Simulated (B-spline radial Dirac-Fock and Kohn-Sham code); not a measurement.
**Compton profile of No⁵⁶⁺**

System: No⁵⁶⁺ in the configuration 1s2 2s2 2p6 3s2 3p6 3d10 4s2 4p6 4d10.

These are calculated numbers from a radial B-spline solver; the model is the impulse approximation on Dirac-Fock orbitals of the configuration average with a finite nucleus. pz is in atomic units of momentum; subshell profiles are per electron, for a selection of subshells; open shells are spread over both j values by their weights.

```
 pz   J total   J 3p1/2   J 3p3/2   J 4p3/2   J 4d5/2
  0     1.609    0.0285    0.0327    0.0606    0.0452
0.6     1.605    0.0285    0.0327    0.0606    0.0452
0.8     1.603    0.0285    0.0327    0.0606    0.0452
  1     1.600    0.0285    0.0327    0.0605    0.0452
1.2     1.596    0.0285    0.0327    0.0605    0.0452
1.4     1.591    0.0285    0.0327    0.0604    0.0452
1.6     1.585    0.0285    0.0327    0.0603    0.0452
1.8     1.579    0.0285    0.0327    0.0602    0.0452
  2     1.572    0.0285    0.0327    0.0599    0.0452
2.5     1.551    0.0285    0.0326    0.0591    0.0451
  3     1.524    0.0285    0.0326    0.0577    0.0450
  4     1.455    0.0283    0.0323    0.0531    0.0445
  5     1.365    0.0280    0.0318    0.0459    0.0432
  7     1.142    0.0269    0.0297    0.0279    0.0368
 10    0.8012    0.0234    0.0240   0.00966    0.0208
 15    0.4682    0.0145    0.0121   0.00595   0.00443
 20    0.3131   0.00685   0.00453   0.00371   0.00267
 30    0.1476   0.00135   0.00151  0.000542   0.00169
 40   0.07453   0.00103   0.00138  0.000436  0.000557
 60   0.02510  0.000685  0.000529  0.000192  5.22e-05
100  0.006306  0.000136  4.98e-05  1.81e-05  1.16e-06
```

J(0) = 1.609. The 4d5/2 subshell gives the largest part, 17 %.

Mean momentum ⟨p⟩ by subshell (a.u.): 1s1/2 138, 2s1/2 48.9, 2p1/2 62.8, 2p3/2 46.7, 3s1/2 23.9, 3p1/2 28.4, 3p3/2 23.7, 3d3/2 28.3, 3d5/2 27.0, 4s1/2 14.0, 4p1/2 15.8, 4p3/2 14.0, 4d3/2 15.8, 4d5/2 15.3.
